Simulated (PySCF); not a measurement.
MP2, SCS-MP2 and SOS-MP2 from spin components

System: silanone (H2OSi), singlet, at a GFN2-xTB geometry. Level: PySCF with MP2/6-31G*. Sums are taken with unrounded values, so a last digit can differ.

Input for PySCF:
```python
from pyscf import gto, scf, mp

mol = gto.M(
    atom='''
Si    0.066853   -0.426757    0.002742
O    -0.165911    1.059089   -0.006804
H    -0.984656   -1.434017   -0.000317
H     1.375997   -1.064103    0.016367
''',
    basis='6-31g*',
    charge=0,
    spin=0,
    verbose=4,
)

mf = scf.RHF(mol)
mf.kernel()

pt = mp.MP2(mf)
pt.kernel()
print('E(MP2) = %.10f' % pt.e_tot)
```

It gave an SCF energy of -364.912378 Eh, a same-spin correlation energy of -0.069520 Eh and an opposite-spin one of -0.203752 Eh.

**Question.** Work out the MP2, SCS-MP2 (6/5 and 1/3) and SOS-MP2 (1.3 and 0) correlation and total energies.

**Answer.** MP2: -0.203752 + (-0.069520) = -0.273272 Eh, total -365.185650 Eh, as the program printed. SCS-MP2: 1.2 × (-0.203752) + (-0.069520)/3 = -0.267675 Eh, total -365.180053 Eh. SOS-MP2: 1.3 × (-0.203752) = -0.264877 Eh, total -365.177255 Eh. Opposite spins carry 75 % of the MP2 correlation; same-spin pairs are already kept apart by exchange.
